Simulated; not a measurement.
Input:

Input:
```yaml
crystal:
  periodic: [false, false, false]
  atoms:
    - {symbol: O, position_ang: [0.04308026, -0.02074166, -1.25555088]}
    - {symbol: N, position_ang: [0.02426168, -0.00078044, -0.02072392]}
    - {symbol: O, position_ang: [1.04872291, 0.28315026, 0.60800182]}
    - {symbol: O, position_ang: [-1.01903650, -0.26467001, 0.58534022]}
basis:
  gaussian:
    orbitals: def2-TZVP
hamiltonian:
  xc: b3lyp
  dispersion: d3bj
total_charge: -1
relax: {f_tol: 0.002, max_steps: 150}
```

Q: Which total energy does the run end on?

A: -280.48756 Eh (B3LYP-D3(BJ)/def2-TZVP). The basis has 124 functions.

It need not be the lowest isomer of its formula. Whether it binds its extra electron was not tested at this geometry.
